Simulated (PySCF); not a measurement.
Symmetry of computed structures. Computed with PBE0/pcSseg-1 in PySCF (dipole) on a GFN2-xTB geometry, gas phase. The symmetry is that of the one conformer found, every atom within 0.08 Å of its image; none is proved a minimum here.

(1) What symmetry has `[CH:1]#[C:2][c:3]1[n:4][c:5]([S:6][CH3:7])[cH:8][cH:9][p:10]1` with N4–C5–S6–C7 0°, H–C7–S6–C5 60° (nearest H)?

(2) Point group, rotor type and polarity of `[CH3:1][O:2][c:3]1[cH:4][c:5]([Cl:6])[s:7][n:8]1` with C1–O2–C3–C4 180°, H–C1–O2–C3 -60° (nearest H)?

(3) `[CH3:1][S:2][c:3]1[cH:4][cH:5][cH:6][c:7]([C:8]#[N:9])[p:10]1` with C1–S2–C3–C4 180°, H–C1–S2–C3 61° (nearest H): symmetry, top, dipole?

(4) What symmetry has `[CH:1]#[C:2][c:3]1[cH:4][c:5]([C:6](=[O:7])[Cl:8])[cH:9][cH:10][c:11]1[CH3:12]` with C4–C5–C6–O7 180°, H–C12–C11–C10 0° (nearest H)?

Answers

(1) Cs; asymmetric top; symmetry number 1; 2 operations, which sort the 16 atoms into 15 sets; dipole 0.72 D, in the ab plane, which is the mirror; A, B, C = 1506, 779.1, 515.2 MHz.

(2) Cs; near-prolate asymmetric top; symmetry number 1; 2 operations, which sort the 12 atoms into 11 sets; dipole 1.04 D, in the ab plane, which is the mirror; A, B, C = 3958, 843.2, 698.1 MHz.

(3) Cs; asymmetric top; symmetry number 1; 2 operations, which sort the 16 atoms into 15 sets; dipole 4.54 D, in the ab plane, which is the mirror; A, B, C = 1996, 669.0, 502.6 MHz.

(4) Cs; asymmetric top; symmetry number 1; 2 operations, which sort the 19 atoms into 18 sets; dipole 4.54 D, in the ab plane, which is the mirror; A, B, C = 1473, 521.8, 386.2 MHz; heavy atoms equivalent by symmetry: none.

Cost: 4 timed runs behind this (PBE0/pcSseg-1 NMR shielding; inputs of 12 to 19 atoms) took 21 to 64 s of wall time each, on one thread of various Arm Neoverse and Intel Xeon processors. The hosts were shared with other jobs, which can slow a run.
